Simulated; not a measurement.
Values are calculated unless marked as measured or tabulated.
Ionisation ladder of praseodymium, from Pr44+ to Pr58+. Each ion is in the ground configuration listed by NIST, and IE = E(next ion) - E(this ion), with E = 0 for the bare nucleus. Level of theory: non-relativistic Kohn-Sham, LDA (Slater exchange, Perdew-Wang correlation), spin-unpolarised, spherical densities, point nucleus; relativity is left out, which matters for an element this heavy (a radial shooting solver on a logarithmic mesh with Libxc functionals).

| species | configuration | E (hartree) | IE, Delta-SCF (eV) | <r> HOMO (bohr) | IE, NIST (eV) | kind | error (eV) |
|---|---|---|---|---|---|---|---|
| Pr44+ | [Ne] 3s2 3p3 | -7134.8932 | 3484.4 | 0.246 | 3512 | theory | -27.6 |
| Pr45+ | [Ne] 3s2 3p2 | -7006.8453 | 3578.2 | 0.244 | 3729 | theory | -150.8 |
| Pr46+ | [Ne] 3s2 3p1 | -6875.3500 | 3672.0 | 0.243 | 3832 | theory | -160.0 |
| Pr47+ | [Ne] 3s2 | -6740.4062 | 3861.5 | 0.255 | 4030 | theory | -168.5 |
| Pr48+ | [Ne] 3s1 | -6598.4995 | 3945.4 | 0.254 | 4130 | theory | -184.6 |
| Pr49+ | [Ne] | -6453.5103 | 9331.6 | 0.0915 | 9378 | theory | -46.4 |
| Pr50+ | [He] 2s2 2p5 | -6110.5796 | 9587.3 | 0.0908 | 9632 | theory | -44.7 |
| Pr51+ | [He] 2s2 2p4 | -5758.2533 | 9844.7 | 0.0902 | 9913 | theory | -68.3 |
| Pr52+ | [He] 2s2 2p3 | -5396.4684 | 10103.4 | 0.0895 | 10175 | theory | -71.6 |
| Pr53+ | [He] 2s2 2p2 | -5025.1758 | 10362.8 | 0.0889 | 10959 | theory | -596.2 |
| Pr54+ | [He] 2s2 2p1 | -4644.3497 | 10621.8 | 0.0883 | 11262 | theory | -640.2 |
| Pr55+ | [He] 2s2 | -4254.0075 | 10984.1 | 0.104 | 11641 | theory | -656.9 |
| Pr56+ | [He] 2s1 | -3850.3494 | 11184.3 | 0.104 | 11895.9 | theory | -711.6 |
| Pr57+ | [He] | -3439.3345 | 46384 | 0.0256 | 48571.7 | theory | -2188.1 |
| Pr58+ | 1s1 | -1734.7672 | 47205 | 0.0255 | 49722.4 | theory | -2517.0 |

Reference values: NIST Atomic Spectra Database (exp. = measured, semi-emp. = semi-empirical, theory = theoretical value adopted there). The ionisation energy per charge of the ion left behind rises most, in proportion, at Pr57+ ([He]), from 196.22 to 799.72 eV. Relativity is left out here, which matters for elements this heavy. Spin polarisation and multiplet splitting are left out, so open shells lie too high by an amount that depends on their filling.

Beside tabulated values, note that spin-unpolarised runs miss the spin-polarisation part of the exchange energy of open shells.

Run times: 15 timed runs behind this took 0.02 to 0.07 s of wall time each (median 0.04 s), on one thread (processor not recorded).
